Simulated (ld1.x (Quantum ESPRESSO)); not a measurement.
Logarithmic derivatives: Am (Z = 95), ultrasoft

ld1.x (Quantum ESPRESSO) 7.5 input, shortened:

```
&input
   title='Am', zed=95., rel=1, dft='PZ', iswitch=3,
   config='[Rn] 5f6 6d1 7s2 7p0'
 /
 &inputp
   pseudotype=3, tm=.true., lloc=-2, rcloc=2.05,
   nlcc=.true., rcore=0.55,
   which_augfun='PSQ', rmatch_augfun=0.80
 /
8
6S  1  0   2.00   0.00  1.80  2.05  0.0
7S  2  0   2.00   0.00  1.80  2.05  0.0
6P  2  1   6.00   0.00  2.20  2.85  0.0
7P  3  1   0.00   0.00  2.20  2.85  0.0
6D  3  2   1.00   0.00  3.90  4.50  0.0
6D  3  2   0.00   0.50  3.90  4.50  0.0
5F  4  3   6.00   0.00  0.90  1.00  0.0
5F  4  3   0.00   4.30  0.90  1.00  0.0
 &test
   configts(1)='5f6 6s2 6p6 6d1 7s2 7p0'
 /
```

The phase is arctan(r·u′/u) with u = r·R(r), unwrapped; energies in Ry, scanned from -6 to 5 Ry. A pole is an energy at which the radial function vanishes at the test radius. The pseudo phase is shifted by a multiple of π to meet the all-electron one at the reference energy, and phase errors are pseudo minus all-electron; the curves can meet again beyond the range given. Levels narrower than the energy grid can be missing from the lists of poles.

```tsv
channel	radius (bohr)	reference energy (Ry)	poles, all-electron	poles, pseudo	unbroken range about the reference energy with phases within 0.05 rad	phase error 1 Ry above the reference energy (rad)
s	4.90	-0.34	-0.08, 2.22	-0.08, 2.16, 4.73	below 0.9	-0.007
d	4.90	-0.17	-0.06, 1.67, 4.58	0.07, 1.12	-0.2 to -0.1	-0.285
f	4.90	-0.45	1.26, 3.46	1.26, 3.46	the whole range	+0.001
```

The ghost test of this file was not conclusive. Its overlap operator is not positive definite in a basis up to 400 Ry (lowest eigenvalue p -0.01, d -3.09), so the file is unfit for use: the generalised eigenproblem breaks down once the basis is large enough, and its test numbers describe a broken file.

Phases in the f channel:

```
E (Ry)  all-electron  pseudo
 -6.00         1.489   1.489
 -5.74         1.487   1.487
 -5.48         1.485   1.485
 -5.22         1.483   1.483
 -4.96         1.481   1.481
 -4.70         1.479   1.479
 -4.44         1.476   1.476
 -4.18         1.474   1.474
 -3.92         1.471   1.471
 -3.66         1.467   1.467
 -3.40         1.464   1.464
 -3.14         1.460   1.460
 -2.88         1.455   1.455
 -2.62         1.450   1.450
 -2.36         1.444   1.444
 -2.10         1.437   1.437
 -1.84         1.429   1.429
 -1.58         1.419   1.419
 -1.32         1.407   1.407
 -1.06         1.392   1.392
 -0.80         1.371   1.371
 -0.54         1.333   1.333
 -0.28         1.309   1.309
 -0.02         1.227   1.227
  0.24         1.037   1.037
  0.50         0.182   0.183
  0.76        -1.163  -1.163
  1.02        -1.458  -1.458
  1.28        -1.577  -1.576
  1.54        -1.664  -1.664
  1.80        -1.779  -1.779
  2.06        -2.103  -2.101
  2.32        -3.888  -3.884
  2.58        -4.467  -4.466
  2.84        -4.596  -4.596
  3.10        -4.658  -4.658
  3.36        -4.699  -4.699
  3.62        -4.733  -4.733
  3.88        -4.767  -4.767
  4.14        -4.809  -4.809
  4.40        -4.876  -4.876
  4.66        -5.040  -5.040
  4.92        -6.097  -6.091
```

The calculation behind this took 2.4 s (wall time) on one thread (processor not recorded).
